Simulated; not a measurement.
Consider the substitution at a C–O bond: `CC1(O)[SiH2]S1` + H–F → `CC1(F)[SiH2]S1` + H₂O.

Gas-phase electronic energies from the program, PBE0-D4/def2-TZVP geometries. CCSD(T)/CBS adds triple-zeta CCSD(T) − MP2 to the extrapolated MP2 energy (def2 sets, frozen cores). This one scheme is used for every species. DFT in def2-TZVPP. Each species was taken in one conformer, which may not be the lowest.

(1) Is it downhill or uphill in electronic energy at CCSD(T)/CBS, and by how much? (Best estimate.)

(2) What do these levels give: r2SCAN-D4, PBE0-D4, B2PLYP, r2SCAN, MP2/def2-QZVPP, SCS-MP2/def2-QZVPP? (Estimate.)

Largest T1 diagnostic among the species: 0.013.

Results:

(1) Computed: Uphill: ΔE = +6.7 kJ/mol.

(2) The calculation gave: r2SCAN-D4 1.7, PBE0-D4 5.1, B2PLYP 1.9, r2SCAN 0.9, MP2/def2-QZVPP 12.4, SCS-MP2/def2-QZVPP 7.6 kJ/mol.

The D4 term adds +4.7 kJ/mol with B3LYP and +2.5 kJ/mol with PBE0; it sums over pairs of atoms, weighted by their polarisabilities, and B3LYP, whose exchange is more repulsive, gets the larger term. In def2-TZVPP, CCSD(T) changes the Hartree–Fock value by +12.7 kJ/mol (the triples alone add +2.5 kJ/mol) and MP2 changes it by +18.4 kJ/mol.

B3LYP here is the variant with VWN-RPA as its local correlation; programs differ in this.

Wall times of runs on species here (2 to 11 atoms): CCSD(T)/def2-QZVPP single point (2 runs), 0.75 to 1.4 s each on 2 threads; CCSD(T)/def2-TZVPP single point (4 runs), 0.25 s to 2.3 min each on 2 to 4 threads. They ran on Arm Neoverse V1 or Arm Neoverse V2 (where recorded). Some hosts were shared, so the times are rough. The program was a development build.
